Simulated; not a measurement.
Results of a calculation; reference values are marked as such.
All-electron atom: N3+ in 2s2 3d2 (not the ground configuration). Code: a radial shooting solver on a logarithmic mesh with Libxc functionals. Model: scalar-relativistic Kohn-Sham, OLYP, spin-polarised, spherical densities, point nucleus; open shells are filled with parallel spins first.

X-ray form factor f0, the Fourier transform of the density (f0(0) = 4):

sin(theta)/lambda (1/angstrom)  f0 (electrons)
0.05                                     3.795
0.1                                      3.267
0.15                                     2.608
0.2                                      1.987
0.25                                     1.481
0.3                                      1.097
0.4                                      0.588
0.5                                      0.280
0.6                                      0.095
0.8                                     -0.034
1                                       -0.014
1.25                                     0.039
1.5                                      0.066
2                                        0.063

Cost: the calculation behind this needed 0.14 s of wall time on one thread of Arm Neoverse N1. The host was shared with other jobs.
